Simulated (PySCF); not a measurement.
Geometry (Å), X unknown:
| atom | x | y | z |
| --- | --- | --- | --- |
| X1 | -0.05 | 0.03 | -2.60 |
| N2 | -0.05 | 0.05 | -0.55 |
| C3 | -0.78 | 0.77 | 0.30 |
| C4 | -0.43 | 0.44 | 1.62 |
| C5 | 0.55 | -0.53 | 1.50 |
| N6 | 0.74 | -0.72 | 0.18 |
| H7 | -1.51 | 1.48 | -0.07 |
| H8 | -0.84 | 0.85 | 2.54 |
| H9 | 1.13 | -1.08 | 2.24 |
| H10 | 1.38 | -1.36 | -0.28 |
| Cl11 | -0.05 | 0.00 | -4.85 |

Total charge 0, multiplicity 1, PBE0-D3(BJ)/def2-SVP geometry.

GIAO shieldings of the other atoms, PBE0, x2c-TZVPall-2c with free s on X and pcSseg-1 elsewhere, two-component X2C with screened spin–orbit coupling, gas phase (PySCF).

```
atoms  spin-free (ppm)  with spin–orbit (ppm)
 Cl11           1096.8                 1117.5
   N2              2.6                   -7.2
   N6             43.2                   43.4
   C3             38.3                   39.2
   C4             72.4                   71.6
   C5             52.6                   52.7
   H7            23.45                  23.31
   H8            24.58                  24.51
   H9            23.78                  23.58
  H10            21.91                  21.80
```

The difference holds spin–orbit coupling and the nuclei's own spin-dependent field terms, which count from fluorine on.

What is X, and roughly what is its own shielding with spin–orbit coupling?

## Answers

X is gold (Au); σ = 12245 ppm at X1. The compound is Au(pzH)Cl (SMILES [Cl][Au]<-[n]1ccc[nH]1).

Timing: of two timed runs behind this (inputs of 11 atoms), the shorter took 2.1 min of wall time and the longer 9.7 min, on one thread of Arm Neoverse V1. The hosts were shared with other jobs.
